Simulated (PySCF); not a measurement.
Finite-field polarisability of Ar⁺ (argon, charge +1)

[Ne] 3s2 3p5, 2P determinant. All numbers are calculated (PySCF 2.14, no relativity, point nucleus, in dyall-av3z (19s12p3d2f, 84 functions)). Frozen: [Ne]. Energy changes in a uniform field (μhartree):

```json
{"axis": "x", "F (au)": "0.0055", "HF": "-99.967", "MP2": "-100.255", "CCSD": "-99.933", "CCSD(T)": "-100.077"}
{"axis": "x", "F (au)": "0.011", "HF": "-399.896", "MP2": "-401.054", "CCSD": "-399.764", "CCSD(T)": "-400.343"}
{"axis": "y", "F (au)": "0.0054", "HF": "-98.714", "MP2": "-99.688", "CCSD": "-99.497", "CCSD(T)": "-99.717"}
{"axis": "y", "F (au)": "0.0108", "HF": "-394.918", "MP2": "-398.818", "CCSD": "-398.052", "CCSD(T)": "-398.933"}
```

By symmetry the remaining axis equals y.

Problem. Derive α along x at CCSD(T) from the two fields.

Solution. With ΔE = −αF²/2 − γF⁴/24, α = −(16 ΔE(F) − ΔE(2F))/(6F²) = 6.617 bohr³.

Problem. And the mean polarisability at each level?

Solution. The components xx, yy, zz at CCSD(T) are 6.617, 6.839, 6.839, the third axis being equal by symmetry to one of the two computed. Means: HF 6.717, MP2 6.767, CCSD 6.752, CCSD(T) 6.765 bohr³.
